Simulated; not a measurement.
Ts, configuration [Rn] 5f14 6d10 7s2 7p5 (a chosen configuration; the ground configuration is not known). All-electron calculation, scalar-relativistic Kohn-Sham, LDA (Slater exchange, Perdew-Wang correlation), spin-unpolarised, spherical densities, point nucleus. Program: a radial shooting solver on a logarithmic mesh with Libxc functionals.

Normalised radial functions P(r) = r R(r), r in bohr:

r              5d       6d
0.001785   0.0005   0.0002
0.002458   0.0011   0.0004
0.003386   0.0025   0.0010
0.004625   0.0055   0.0022
0.00637    0.0121   0.0049
0.008772   0.0264   0.0106
0.01198    0.0549   0.0220
0.0165     0.1119   0.0447
0.02273    0.2143   0.0856
0.03105    0.3702   0.1477
0.04276    0.5679   0.2260
0.05888    0.7035   0.2780
0.08044    0.5852   0.2265
0.1108     0.0467   0.0066
0.1526    -0.7028  -0.2874
0.2084    -0.9316  -0.3471
0.287     -0.0968   0.0333
0.3921     1.1579   0.4892
0.54       1.6016   0.3709
0.7436     1.0148  -0.3566
1.016      0.3472  -0.9405
1.399      0.0575  -0.9347
1.927      0.0041  -0.5498
2.632      0.0001  -0.2121
3.625      0.0000  -0.0494
4.992      0.0000  -0.0063
6.819      0.0000  -0.0004
9.391      0.0000  0.0000

5d: eigenvalue -369.88 eV, 2 radial nodes at r = 0.113, 0.294 bohr, <r> = 0.544 bohr, 90 % of the charge inside 0.781 bohr. 6d: eigenvalue -31.228 eV, 3 radial nodes at r = 0.112, 0.281, 0.645 bohr, <r> = 1.35 bohr, 90 % of the charge inside 1.97 bohr.

Run time: the calculation behind this needed 0.22 s (wall time) on one thread of Intel Xeon Platinum 8375C. The host was shared, so the time is rough.
